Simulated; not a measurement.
Molecular dynamics of Li₁₆H₂C

The input (input.yaml):

```yaml
accuracy: low
crystal:
  lattice:
    - [6.98, 0.0, 0.0]
    - [0.0, 6.98, 0.0]
    - [0.0, 0.0, 20.235]
  atoms:
    - { symbol: Li, position: [0.25, 0.25, 0.0494193] }
    - { symbol: Li, position: [0.75, 0.25, 0.0494193] }
    - { symbol: Li, position: [0.25, 0.75, 0.0494193] }
    - { symbol: Li, position: [0.75, 0.75, 0.0494193] }
    - { symbol: Li, position: [0.0, 0.0, 0.135656] }
    - { symbol: Li, position: [0.5, 0.0, 0.135656] }
    - { symbol: Li, position: [0.0, 0.5, 0.135656] }
    - { symbol: Li, position: [0.5, 0.5, 0.135656] }
    - { symbol: Li, position: [0.25, 0.25, 0.2218928] }
    - { symbol: Li, position: [0.75, 0.25, 0.2218928] }
    - { symbol: Li, position: [0.25, 0.75, 0.2218928] }
    - { symbol: Li, position: [0.75, 0.75, 0.2218928] }
    - { symbol: Li, position: [0.0, 0.0, 0.3081295] }
    - { symbol: Li, position: [0.5, 0.0, 0.3081295] }
    - { symbol: Li, position: [0.0, 0.5, 0.3081295] }
    - { symbol: Li, position: [0.5, 0.5, 0.3081295] }
    - { symbol: C, position: [0.1954526, 0.8277368, 0.4673744] }
    - { symbol: H, position: [0.0680877, 0.8076459, 0.497026] }
    - { symbol: H, position: [0.3228176, 0.8478277, 0.497026] }
basis:
  ecutwfc: 420.0
kpoints:
  mp_grid: { grid: [3, 3, 1] }
hamiltonian:
  xc: pbe
scf:
  occupations: { method: fermi_dirac, width: 0.05 }
  lower_state_search: "off"
md:
  timestep: 0.5
  n_steps: 500
  ensemble: nve
  initial_velocities: zero
  seed: 164211
  initial_site_velocities:
    - { site: 16, velocity: [0.007539, 0.0, -0.008985] }
    - { site: 17, velocity: [0.007539, 0.0, -0.008985] }
    - { site: 18, velocity: [0.007539, 0.0, -0.008985] }
  constraints: [{ sites: [0, 1, 2, 3] }]
```

Run as:

```bash
$ dft run input.yaml --threads 2 --pin off --max-ram 5120MiB --backend cpu --events-out ev --progress --plain --runs-dir out
```

It starts from an unrelaxed structure (largest force component 1.99 eV/Å).

Output, in part (step lines):

```
md step     0: t =     0.00 fs  T =    51.6 K  F+E_penalty+E_count = -3551.02160613 eV  E_kin = 0.099997 eV  conserved = -3550.92160913 eV  (19 SCF iters)
md step     1: t =     0.50 fs  T =    54.2 K  F+E_penalty+E_count = -3551.02668960 eV  E_kin = 0.105046 eV  conserved = -3550.92164390 eV  (6 SCF iters)
md step     2: t =     1.00 fs  T =    58.6 K  F+E_penalty+E_count = -3551.03526744 eV  E_kin = 0.113534 eV  conserved = -3550.92173393 eV  (9 SCF iters)
md step     3: t =     1.50 fs  T =    64.0 K  F+E_penalty+E_count = -3551.04592528 eV  E_kin = 0.124078 eV  conserved = -3550.92184712 eV  (8 SCF iters)
md step     4: t =     2.00 fs  T =    69.6 K  F+E_penalty+E_count = -3551.05687914 eV  E_kin = 0.134933 eV  conserved = -3550.92194591 eV  (9 SCF iters)
md step     5: t =     2.50 fs  T =    74.6 K  F+E_penalty+E_count = -3551.06655574 eV  E_kin = 0.144554 eV  conserved = -3550.92200223 eV  (3 SCF iters)
md step     6: t =     3.00 fs  T =    78.4 K  F+E_penalty+E_count = -3551.07403104 eV  E_kin = 0.152025 eV  conserved = -3550.92200565 eV  (4 SCF iters)
md step     7: t =     3.50 fs  T =    81.1 K  F+E_penalty+E_count = -3551.07920262 eV  E_kin = 0.157240 eV  conserved = -3550.92196311 eV  (4 SCF iters)
[... lines left out ...]
md step   499: t =   249.50 fs  T =   883.1 K  F+E_penalty+E_count = -3552.63437241 eV  E_kin = 1.712178 eV  conserved = -3550.92219484 eV  (3 SCF iters)
md step   500: t =   250.00 fs  T =   883.4 K  F+E_penalty+E_count = -3552.63543211 eV  E_kin = 1.712905 eV  conserved = -3550.92252703 eV  (7 SCF iters)
```

The steps, from the saved trajectory:

```tsv
time (fs)	T (K)	potential energy less start (eV)	conserved less start (meV/atom)
0	52	0.000	0.00
8	114	-0.121	-0.02
16	181	-0.251	-0.01
24	307	-0.495	0.00
32	526	-0.919	-0.02
40	832	-1.513	0.00
48	1307	-2.434	-0.03
56	1341	-2.501	-0.05
64	1024	-1.884	0.03
72	1817	-3.423	-0.07
80	1902	-3.589	-0.04
88	1415	-2.645	-0.02
96	1064	-1.963	-0.01
104	1212	-2.251	-0.05
112	1034	-1.906	-0.02
120	829	-1.508	-0.01
128	734	-1.323	-0.02
136	772	-1.397	-0.01
144	1049	-1.935	-0.02
152	1271	-2.366	-0.03
160	1223	-2.272	-0.02
168	978	-1.797	-0.01
176	1050	-1.935	-0.03
184	1220	-2.266	-0.04
192	913	-1.670	-0.01
200	846	-1.540	-0.02
208	1185	-2.199	-0.04
216	1279	-2.380	-0.01
224	1138	-2.107	-0.03
232	1319	-2.460	-0.12
240	1128	-2.088	-0.04
248	894	-1.633	0.01
```

The run went to its last step. The conserved energy stayed within 0.13 meV per atom of its start (net change -0.048 meV per atom), so the integration is sound. A run of 0.25 ps of so small a system gives no equilibrium averages. Limits of this set-up: coarse k mesh, thin slab, slab without dipole correction, a typed lattice constant that wasn't relaxed here, low accuracy level.

Mean squared displacements from the first frame to the last: Li 0.32 Å², C 11.64 Å², H 15.03 Å².

Last frame:

```xyz
19
Lattice="6.9800 0.0000 0.0000 0.0000 6.9800 0.0000 0.0000 0.0000 20.2350" Properties=species:S:1:pos:R:3
Li 1.745 1.745 1.000
Li 5.235 1.745 1.000
Li 1.745 5.235 1.000
Li 5.235 5.235 1.000
Li 0.023 0.317 3.129
Li 3.506 0.186 2.784
Li -0.406 2.570 2.817
Li 3.533 3.423 2.468
Li 1.738 1.708 5.366
Li 5.135 1.578 4.853
Li 1.825 5.040 4.637
Li 5.319 5.619 3.798
Li 0.097 -0.625 5.976
Li 3.655 -0.299 5.869
Li -0.093 3.687 5.355
Li 3.631 3.734 5.513
C 1.984 3.962 6.636
H 2.813 4.676 6.947
H 0.950 4.117 7.047
```

Run time: 17 min on 2 threads of AMD EPYC 9R45 96-Core Processor (Zen 5) (shared host), peak memory 1.2 GiB.
